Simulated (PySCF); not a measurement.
**Core binding energy against partial charge**

Species: C3H7FSi.
Z-matrix (Å and degrees, PBE0-D3(BJ)/def2-SVP geometry), rows numbered from 1:
```
C 
C   1  1.5096
Si  2  1.8811  1  127.85
C   2  1.5185  1  120.49  3   -82.04
F   4  1.3639  2  117.16  3   116.59
H   1  1.1013  2  111.50  3    35.17
H   1  1.1002  2  111.23  3   -84.43
H   1  1.1031  2  111.24  3   155.11
H   2  1.1005  1  114.37  3   143.45
H   3  1.4858  2  120.72  4   102.07
H   3  1.4826  2  116.79  4  -106.44
H   4  1.1004  2  114.65  3  -110.43
```

Binding energies: PySCF, delta-SCF UKS SCAN, pcX-2 on the ionised atom, pcseg-1 elsewhere, spin-free X2C. Charges: PBE0/pcSseg-1 ground-state density, for the ionised atom.

```json
{"atom": "C2", "environment": "sp3 carbon bound to silicon", "C 1s (eV)": "290.35", "Mulliken (e)": "-0.530", "IAO (e)": "-0.365", "Hirshfeld (e)": "-0.118", "ESP (e)": "+0.043"}
{"atom": "C1", "environment": "methyl carbon", "C 1s (eV)": "290.85", "Mulliken (e)": "-0.198", "IAO (e)": "-0.403", "Hirshfeld (e)": "-0.112", "ESP (e)": "-0.458"}
{"atom": "C4", "environment": "sp3 C–F carbon", "C 1s (eV)": "292.15", "Mulliken (e)": "+0.051", "IAO (e)": "-0.061", "Hirshfeld (e)": "-0.035", "ESP (e)": "-0.041"}
```

Question: Give the correlation coefficient and slope of binding energy on charge for each scheme.

Answer: Hirshfeld: r = 0.98, slope 19.7 eV per e; Mulliken: r = 0.95, slope 3.0 eV per e; IAO: r = 0.93, slope 4.6 eV per e; ESP: r = 0.09, slope 0.3 eV per e. Hirshfeld charges have the highest r, on only 3 points.

Question: The point-charge model writes a binding energy as kq + V + constant, with V the potential of the other atoms' charges at the site. What does it give with the Hirshfeld charges?

Answer: V = Σ 14.40 eV Å × q/r over all other atoms: +1.23 eV at C2, +1.30 eV at C1, +0.09 eV at C4. Fitting binding energy − V to q gives k = 34.3 eV per e and leaves an rms residual of 0.10 eV, against 0.16 eV for the fit on q alone. The model has no term for differences in relaxation between sites.

Isolated species at its PBE0-D3(BJ)/def2-SVP geometry, gas phase.

Cost: of two timed runs behind this (inputs of 12 atoms), the shorter took 9.4 s of wall time and the longer 48 s, on one thread (processor not recorded). Of these: PBE0/pcSseg-1 NMR shielding, 9.4 s.
